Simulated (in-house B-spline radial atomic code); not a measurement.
Orbital energies and mean radii along the 16-electron series, configuration 1s2 2s2 2p6 3s2 3p1/2(2) 3p3/2(2). The effective charge is n√(-2ε), a non-relativistic measure. Computed with a radial B-spline atomic code at the basis-set limit: Dirac-Hartree-Fock, jj configuration that fills j = l - 1/2 first, finite nuclei.

For ions that NIST doesn't list, the configuration is carried over from the isoelectronic series.

| ion | Z | energy of 3p1/2 (Eh) | mean radius of 3p1/2 (bohr) | energy of 2p1/2 (Eh) | mean radius of 2p1/2 (bohr) | energy of 2s1/2 (Eh) | mean radius of 2s1/2 (bohr) | energy of 3p3/2 (Eh) | mean radius of 3p3/2 (bohr) | effective charge of 3p1/2 |
| --- | --- | --- | --- | --- | --- | --- | --- | --- | --- | --- |
| Rg95+ | 111 | -678.65 | 0.094949 | -1726.21 | 0.031638 | -1761.13 | 0.040654 | -573.56 | 0.11461 | 110.53 |
| Cn96+ | 112 | ? | ? | ? | ? | ? | ? | ? | ? | ? |
| Fl98+ | 114 | -733.09 | 0.090326 | -1872.31 | 0.029716 | -1906.96 | 0.038558 | -610.35 | 0.11092 | 114.87 |
| Mc99+ | 115 | -752.17 | 0.088814 | -1923.96 | 0.029083 | -1958.3 | 0.037873 | -622.9 | 0.10974 | 116.36 |
| Lv100+ | 116 | ? | ? | ? | ? | ? | ? | ? | ? | ? |
| Ts101+ | 117 | -791.84 | 0.085829 | -2032.14 | 0.02783 | -2065.28 | 0.036524 | -648.43 | 0.10743 | 119.39 |
| Og102+ | 118 | -812.48 | 0.084354 | -2088.87 | 0.027207 | -2121.11 | 0.035858 | -661.41 | 0.1063 | 120.93 |

Task: Fill in the row of Cn96+.

Result: energy of 3p1/2 (Eh): -696.36; mean radius of 3p1/2 (bohr): 0.093392; energy of 2p1/2 (Eh): -1773.51; mean radius of 2p1/2 (bohr): 0.030992; energy of 2s1/2 (Eh): -1808.45; mean radius of 2s1/2 (bohr): 0.039948; energy of 3p3/2 (Eh): -585.68; mean radius of 3p3/2 (bohr): 0.11336; effective charge of 3p1/2: 111.96.

Task: Fill in the row of Lv100+.

Result: energy of 3p1/2 (Eh): -771.74; mean radius of 3p1/2 (bohr): 0.087316; energy of 2p1/2 (Eh): -1977.2; mean radius of 2p1/2 (bohr): 0.028455; energy of 2s1/2 (Eh): -2011.02; mean radius of 2s1/2 (bohr): 0.037195; energy of 3p3/2 (Eh): -635.59; mean radius of 3p3/2 (bohr): 0.10857; effective charge of 3p1/2: 117.86.

Task: How does the screening of 3p1/2 change?

Result: Z less the effective charge goes from 0.47 at Z = 111 to -2.93 at Z = 118.

Time and hardware: 7 timed runs behind this took 0.14 to 0.23 s of wall time each (median 0.22 s), on one thread (processor not recorded).
